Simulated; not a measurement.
The numbers below are computed, except where a source is named.
Task: All-electron atom: U5+ in [Rn] 5f1. Code: a radial shooting solver on a logarithmic mesh with Libxc functionals. Model: scalar-relativistic Kohn-Sham, LDA (Slater exchange, Perdew-Wang correlation), spin-unpolarised, spherical densities, point nucleus. Some entries of the table are withheld. Estimate them.

orbital,occ.,eigenvalue (eV),<r> (bohr),<1/r> (bohr^-1)
1s,2,-116080.9,0.01364,123.0
2s,2,-21751.71,0.05730,28.96
2p,6,-18075.30,0.05341,24.15
3s,2,-5534.645,(1),10.67
3p,6,-4514.796,0.1522,(2)
3d,10,-3631.873,0.1384,8.645
4s,2,-1452.043,0.3203,4.656
4p,6,-1118.989,0.3452,4.091
4d,10,-784.7222,0.3582,3.696
4f,14,-430.2397,0.3545,3.354
5s,2,-366.9333,(3),2.105
5p,6,-263.3779,0.7488,(4)
5d,10,-154.4981,0.8751,1.512
6s,2,-99.3344,1.416,0.9343
6p,6,-71.9484,1.677,0.7740
5f,1,-55.4549,1.260,(5)

Result: 
(1) 3s <r> (bohr): 0.1479
(2) 3p <1/r> (bohr^-1): 9.315
(3) 5s <r> (bohr): 0.6655
(4) 5p <1/r> (bohr^-1): 1.816
(5) 5f <1/r> (bohr^-1): 1.029

The calculation behind this took 0.17 s (wall time) on one thread (processor not recorded).
